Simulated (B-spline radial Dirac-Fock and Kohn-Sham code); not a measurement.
Level of theory: configuration-average Dirac-Fock orbitals; a radial finite-basis atomic code.

Q: This computed X-ray form factor belongs to an atom or ion in its tabulated ground configuration. Which?

```csv
sin θ/λ (Å⁻¹),f₀
0.15,75.442
0.2,73.571
0.25,71.309
0.3,68.743
0.4,63.077
0.5,57.259
1.4,27.131
1.8,20.615
2.5,14.680
```

A: Pu¹⁶⁺, with 78 electrons in [Xe] 4f14 5d10. f₀ tends to the number of electrons as s goes to zero, which the first rows give only roughly, and the rate of fall reflects the nuclear charge, 94.
